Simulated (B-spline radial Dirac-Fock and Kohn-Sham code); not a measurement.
## Scattering functions of Mt⁹⁹⁺

System: the Mt⁹⁹⁺ ion in the configuration [He] 2s2 2p6 (predicted ground configuration).

Level of theory: configuration-average Dirac-Fock orbitals; a radial B-spline solver. f₀ is the Fourier transform of the spherical electron density, S the Waller-Hartree incoherent function, and s = sin θ/λ. The electron scattering factor follows from the Mott-Bethe formula f_e = 0.023934 Å⁻¹·(Z − f₀)/s².

| s (Å⁻¹) | f₀ | S | f_e (Å) |
| --- | --- | --- | --- |
| 0 | 10.000 | 0.000 | – |
| 0.05 | 10.000 | 0.000 | 947.789 |
| 0.1 | 9.999 | 0.002 | 236.950 |
| 0.15 | 9.997 | 0.004 | 105.313 |
| 0.2 | 9.995 | 0.006 | 59.240 |
| 0.25 | 9.992 | 0.010 | 37.915 |
| 0.3 | 9.989 | 0.014 | 26.330 |
| 0.35 | 9.984 | 0.019 | 19.346 |
| 0.4 | 9.980 | 0.025 | 14.812 |
| 0.45 | 9.974 | 0.032 | 11.704 |
| 0.5 | 9.968 | 0.039 | 9.481 |
| 0.6 | 9.954 | 0.056 | 6.585 |
| 0.7 | 9.938 | 0.076 | 4.839 |
| 0.8 | 9.919 | 0.099 | 3.705 |
| 0.9 | 9.897 | 0.126 | 2.928 |
| 1 | 9.873 | 0.155 | 2.372 |
| 1.1 | 9.847 | 0.187 | 1.961 |
| 1.2 | 9.818 | 0.221 | 1.648 |
| 1.4 | 9.754 | 0.299 | 1.212 |
| 1.6 | 9.680 | 0.388 | 0.929 |
| 1.8 | 9.598 | 0.486 | 0.734 |
| 2 | 9.507 | 0.594 | 0.595 |
| 2.5 | 9.246 | 0.900 | 0.382 |
| 3 | 8.941 | 1.251 | 0.266 |
| 3.5 | 8.599 | 1.635 | 0.196 |
| 4 | 8.229 | 2.042 | 0.151 |
| 5 | 7.435 | 2.883 | 0.097 |
| 6 | 6.617 | 3.712 | 0.068 |

f₀ starts at the number of electrons, 10. The sum of ⟨r²⟩ over the electrons is 0.01735 bohr². For an ion f_e diverges as s goes to zero, because of the net charge.

Values without a named source are computed, but for edge energies of neutral atoms, which are taken from tables.
